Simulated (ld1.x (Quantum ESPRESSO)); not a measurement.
**Building the TM potential for Rb (LDA (PZ), fully relativistic).**

ld1.x (Quantum ESPRESSO) 7.5 was run on this input:

```
&input
   title='Rb', zed=37., rel=2, dft='PZ', iswitch=3,
   config='[Kr] 4d-2 5s1 5p0', rel_dist='average',
   nld=5, rlderiv=4.55, eminld=-3.0, emaxld=5.0, deld=0.02
 /
 &inputp
   pseudotype=2, tm=.true., lloc=-1, rcloc=3.35,
   nlcc=.false.,
   file_pseudopw='Rb.UPF', file_wfcaegen='ae.wfc', file_wfcncgen='nc.wfc', file_beta='beta', file_chi='chi'
 /
3
5S  1  0   1.00   0.00  4.20  4.20  0.0
4P  2  1   6.00   0.00  2.50  2.50  0.0
4D  3  2  -2.00   0.45  3.75  3.75  0.0
 &test
   configts(1)='4p6 5s1 5p0'
 /
```

Command:

```bash
ld1.x < Rb.in > Rb.out
```

The program printed (shortened: banner, matrices, multipoles, cross overlaps and the repeated all-electron block are left out):

```
Program LD1 v.7.5
     --------------------------- All-electron run ----------------------------

     Rb
     dirac relativistic calculation

     atomic number is 37.00
     dft =PZ   lsd =0 sic =0 latt =0  beta=0.20 tr2=1.0E-14
     Exchange-correlation= PZ
                           (   1   1   0   0   0   0   0)
     mesh =1219 r(mesh) = 100.89517 a.u. xmin = -7.00 dx = 0.01250
     1 Ry =  13.60569312 eV, c = 137.03599908

     n l j   nl                  e(Ry)          e(Ha)          e(eV)
     Spin orbit split results
     1 0 0.5 1S 1( 2.00)     -1102.7973      -551.3987    -15004.3221
     2 0 0.5 2S 1( 2.00)      -147.3218       -73.6609     -2004.4146
     2 1 0.5 2P 1( 2.00)      -133.7347       -66.8673     -1819.5530
     2 1 1.5 2P 1( 4.00)      -129.2755       -64.6378     -1758.8835
     3 0 0.5 3S 1( 2.00)       -21.8187       -10.9094      -296.8588
     3 1 0.5 3P 1( 2.00)       -16.9498        -8.4749      -230.6134
     3 1 1.5 3P 1( 4.00)       -16.2783        -8.1391      -221.4769
     4 0 0.5 4S 1( 2.00)        -2.3485        -1.1743       -31.9535
     4 1 0.5 4P 1( 2.00)        -1.2227        -0.6114       -16.6360
     4 1 1.5 4P 1( 4.00)        -1.1568        -0.5784       -15.7387
     3 2 1.5 3D 1( 4.00)        -7.7235        -3.8618      -105.0842
     3 2 2.5 3D 1( 6.00)        -7.6095        -3.8047      -103.5321
     5 0 0.5 5S 1( 1.00)        -0.1738        -0.0869        -2.3653
     5 1 0.5 5P 1( 0.00)        -0.0594        -0.0297        -0.8080
     5 1 1.5 5P 1( 0.00)        -0.0569        -0.0284        -0.7737
     Averaged results
     1 0     1S 1( 2.00)     -1102.7973      -551.3987    -15004.3221
     2 0     2S 1( 2.00)      -147.3218       -73.6609     -2004.4146
     2 1     2P 1( 6.00)      -130.7619       -65.3810     -1779.1066
     3 0     3S 1( 2.00)       -21.8187       -10.9094      -296.8588
     3 1     3P 1( 6.00)       -16.5021        -8.2510      -224.5224
     4 0     4S 1( 2.00)        -2.3485        -1.1743       -31.9535
     4 1     4P 1( 6.00)        -1.1788        -0.5894       -16.0378
     3 2     3D 1(10.00)        -7.6551        -3.8276      -104.1530
     5 0     5S 1( 1.00)        -0.1738        -0.0869        -2.3653
     5 1     5P 1( 0.00)        -0.0577        -0.0289        -0.7852

     final scf error:  5.6E-15 reached in  29 iterations

     Etot =   -5955.800040 Ry,   -2977.900020 Ha,  -81032.787645 eV

     Ekin =    6123.486633 Ry,    3061.743316 Ha,   83314.279967 eV
     Encl =  -14387.955149 Ry,   -7193.977574 Ha, -195758.102420 eV
     Eh   =    2503.052753 Ry,    1251.526377 Ha,   34055.767632 eV
     Exc  =    -194.384277 Ry,     -97.192139 Ha,   -2644.732823 eV

     normalization and overlap integrals

     s(1S/1S) =  1.000000  <r> =   0.0403  <r2> =    0.0022  r(max) =   0.0264
     s(2S/2S) =  1.000000  <r> =   0.1778  <r2> =    0.0373  r(max) =   0.1498
     s(2P/2P) =  1.000000  <r> =   0.1524  <r2> =    0.0285  r(max) =   0.1181
     s(2P/2P) =  1.000000  <r> =   0.1565  <r2> =    0.0299  r(max) =   0.1211
     s(3S/3S) =  1.000000  <r> =   0.5115  <r2> =    0.3008  r(max) =   0.4500
     s(3P/3P) =  1.000000  <r> =   0.5123  <r2> =    0.3071  r(max) =   0.4389
     s(3P/3P) =  1.000000  <r> =   0.5229  <r2> =    0.3198  r(max) =   0.4500
     s(4S/4S) =  1.000000  <r> =   1.4532  <r2> =    2.4131  r(max) =   1.2543
     s(4P/4P) =  1.000000  <r> =   1.7015  <r2> =    3.3703  r(max) =   1.4037
     s(4P/4P) =  1.000000  <r> =   1.7420  <r2> =    3.5348  r(max) =   1.4392
     s(3D/3D) =  1.000000  <r> =   0.5235  <r2> =    0.3361  r(max) =   0.3922
     s(3D/3D) =  1.000000  <r> =   0.5273  <r2> =    0.3409  r(max) =   0.3922
     s(5S/5S) =  1.000000  <r> =   5.1153  <r2> =   30.0874  r(max) =   4.2168
     s(5P/5P) =  1.000000  <r> =   7.2785  <r2> =   61.2196  r(max) =   6.0592
     s(5P/5P) =  1.000000  <r> =   7.4085  <r2> =   63.3878  r(max) =   6.1354

     ------------------------ End of All-electron run ------------------------

     --------------------- Generating NC pseudopotential ---------------------

      Generating local potential from pseudized AE potential:
      Matching radius rcloc =   3.3500

      Local pseudo, rcloc= 3.367 Estimated cut-off energy=     2.15 Ry

     Fully relativistic calculation: |psi|^2

     Wfc 5S LC norm =  0.99998696 SC norm =  0.00001220 missing  0.00000084

     Wfc 4P LC norm =  0.99988297 SC norm =  0.00011702 missing  0.00000000

     Wfc 4P LC norm =  0.99988783 SC norm =  0.00011215 missing  0.00000001

      Wfc   5S  rcut= 4.217  Using Troullier-Martins method

      Wfc   4P  rcut= 2.494  Using Troullier-Martins method

      Wfc   4P  rcut= 2.494  Using Troullier-Martins method

      Wfc   4D  rcut= 3.721  Using Troullier-Martins method

      Wfc   4D  rcut= 3.721  Using Troullier-Martins method

     ------------------- End of pseudopotential generation -------------------

     Computing logarithmic derivative in   4.57383
     Computing logarithmic derivative in   4.57383
     Computing the partial wave expansion
     R is outside the sphere for l=    0 j= 0.50
     R is outside the sphere for l=    1 j= 0.50
     R is outside the sphere for l=    1 j= 1.50
     R is outside the sphere for l=    2 j= 1.50
     R is outside the sphere for l=    2 j= 2.50

     ---------------------- Testing the pseudopotential ----------------------

     Rb
     dirac relativistic calculation

     atomic number is 37.00   valence charge is  7.00
     dft =PZ   lsd =0 sic =0 latt =0  beta=0.20 tr2=1.0E-14
     mesh =1219 r(mesh) = 100.89517 xmin = -7.00 dx = 0.01250

     n l  j  nl             e AE (Ry)       e PS (Ry)    De AE-PS (Ry)
     2 1 0.5 4P   1( 2.00)       -1.22272       -1.22272       -0.00000
     2 1 1.5 4P   1( 4.00)       -1.15677       -1.15677        0.00000
     1 0 0.5 5S   1( 1.00)       -0.17385       -0.17385       -0.00000
     3 1 0.5 5P   1( 0.00)       -0.05939       -0.05788       -0.00151
     3 1 1.5 5P   1( 0.00)       -0.05687       -0.05561       -0.00126

     eps = 8.9E-15  iter = 10

     Etot =   -5955.800040 Ry,   -2977.900020 Ha,  -81032.787645 eV
     Etotps =   -27.493777 Ry,     -13.746888 Ha,    -374.071886 eV

     Ekin =      11.683242 Ry,       5.841621 Ha,     158.958603 eV
     Encl =     -48.593571 Ry,     -24.296785 Ha,    -661.149211 eV
     Ehrt =      21.715505 Ry,      10.857753 Ha,     295.454502 eV
     Ecxc =      -4.795648 Ry,      -2.397824 Ha,     -65.248121 eV
     Epseu=      -7.503305 Ry,      -3.751652 Ha,    -102.087659 eV

     ---------------------- End of pseudopotential test ----------------------
```

Generation and configuration tests took about 1 s on one core of a shared server CPU.

Transferability test of the new file with ld1.x, input:

```
&input
   title='Rb', zed=37., rel=2, dft='PZ', iswitch=2,
   config='[Kr] 4d-2 5s1 5p0', rel_dist='average'
 /
 &test
   file_pseudo='Rb.UPF', nconf=5,
   configts(1)='4p6 5s1 5p0',
   configts(2)='4p6 5s0 5p0',
   configts(3)='4p6 5s0.5 5p0',
   configts(4)='4p6 5s0 5p1',
   configts(5)='4p5 5s1 5p0'
 /
```

```bash
ld1.x < Rb.test.in > Rb.test.out
```

Pseudopotential blocks of its output, shortened (energy terms left out; the distinct warnings before each block abridged to one line each):

```
     ---------------------- Testing the pseudopotential ----------------------

     n l  j  nl             e AE (Ry)       e PS (Ry)    De AE-PS (Ry)
     2 1 0.5 4P   1( 2.00)       -1.22272       -1.22272        0.00000
     2 1 1.5 4P   1( 4.00)       -1.15677       -1.15677        0.00000
     1 0 0.5 5S   1( 1.00)       -0.17385       -0.17385        0.00000
     3 1 0.5 5P   1( 0.00)       -0.05939       -0.05788       -0.00151
     3 1 1.5 5P   1( 0.00)       -0.05687       -0.05561       -0.00126

     eps = 3.8E-15  iter = 11

     Etot =   -5955.800040 Ry,   -2977.900020 Ha,  -81032.787644 eV
     Etotps =   -27.493777 Ry,     -13.746889 Ha,    -374.071899 eV

     ---------------------- End of pseudopotential test ----------------------

          ---------------------- Testing the pseudopotential ----------------------

     n l  j  nl             e AE (Ry)       e PS (Ry)    De AE-PS (Ry)
     2 1 0.5 4P   1( 2.00)       -1.64662       -1.64260       -0.00402
     2 1 1.5 4P   1( 4.00)       -1.57993       -1.57606       -0.00387
     1 0 0.5 5S   1( 0.00)       -0.44246       -0.44528        0.00282
     3 1 0.5 5P   1( 0.00)       -0.26146       -0.25611       -0.00535  !
     3 1 1.5 5P   1( 0.00)       -0.25534       -0.25075       -0.00459

     eps = 3.3E-17  iter =  7

     Etot =   -5955.485686 Ry,   -2977.742843 Ha,  -81028.510644 eV
     Etotps =   -27.179617 Ry,     -13.589808 Ha,    -369.797526 eV
     dEtot_ae =       0.314354 Ry
     dEtot_ps =       0.314161 Ry,   Delta E=       0.000193 Ry

     ---------------------- End of pseudopotential test ----------------------

          ---------------------- Testing the pseudopotential ----------------------

     n l  j  nl             e AE (Ry)       e PS (Ry)    De AE-PS (Ry)
     2 1 0.5 4P   1( 2.00)       -1.42148       -1.41803       -0.00345
     2 1 1.5 4P   1( 4.00)       -1.35527       -1.35191       -0.00336
     1 0 0.5 5S   1( 0.50)       -0.31541       -0.31482       -0.00059
     3 1 0.5 5P   1( 0.00)       -0.17331       -0.17008       -0.00323
     3 1 1.5 5P   1( 0.00)       -0.16932       -0.16652       -0.00280

     eps = 1.3E-16  iter = 10

     Etot =   -5955.678105 Ry,   -2977.839052 Ha,  -81031.128635 eV
     Etotps =   -27.371989 Ry,     -13.685994 Ha,    -372.414879 eV
     dEtot_ae =       0.121935 Ry
     dEtot_ps =       0.121789 Ry,   Delta E=       0.000146 Ry

     ---------------------- End of pseudopotential test ----------------------

          ---------------------- Testing the pseudopotential ----------------------

     n l  j  nl             e AE (Ry)       e PS (Ry)    De AE-PS (Ry)
     2 1 0.5 4P   1( 2.00)       -1.32838       -1.32827       -0.00011
     2 1 1.5 4P   1( 4.00)       -1.26201       -1.26204        0.00003
     1 0 0.5 5S   1( 0.00)       -0.22394       -0.22561        0.00168
     3 1 0.5 5P   1( 0.33)       -0.10256       -0.10194       -0.00062
     3 1 1.5 5P   1( 0.67)       -0.09982       -0.09950       -0.00033

     eps = 9.4E-16  iter = 14

     Etot =   -5955.680990 Ry,   -2977.840495 Ha,  -81031.167887 eV
     Etotps =   -27.373159 Ry,     -13.686580 Ha,    -372.430807 eV
     dEtot_ae =       0.119050 Ry
     dEtot_ps =       0.120618 Ry,   Delta E=      -0.001568 Ry

     ---------------------- End of pseudopotential test ----------------------

          Warning: n=1, l=0 expected 0 nodes, found 1
     Warning: n=2, l=1 expected 0 nodes, found 1
     ---------------------- Testing the pseudopotential ----------------------

     n l  j  nl             e AE (Ry)       e PS (Ry)    De AE-PS (Ry)
     2 1 0.5 4P   1( 1.67)       -2.01368       -1.85987       -0.15381  !
     2 1 1.5 4P   1( 3.33)       -1.94131       -1.79026       -0.15105  !
     1 0 0.5 5S   1( 1.00)       -0.60967       -0.57870       -0.03097  !
     3 1 0.5 5P   1( 0.00)       -0.40365       -0.35780       -0.04585  !
     3 1 1.5 5P   1( 0.00)       -0.39577       -0.35166       -0.04411  !

     eps = 6.2E-15  iter = 16

     Etot =   -5954.238246 Ry,   -2977.119123 Ha,  -81011.538351 eV
     Etotps =   -25.976669 Ry,     -12.988335 Ha,    -353.430587 eV
     dEtot_ae =       1.561794 Ry
     dEtot_ps =       1.517108 Ry,   Delta E=       0.044686 Ry

     ---------------------- End of pseudopotential test ----------------------
```
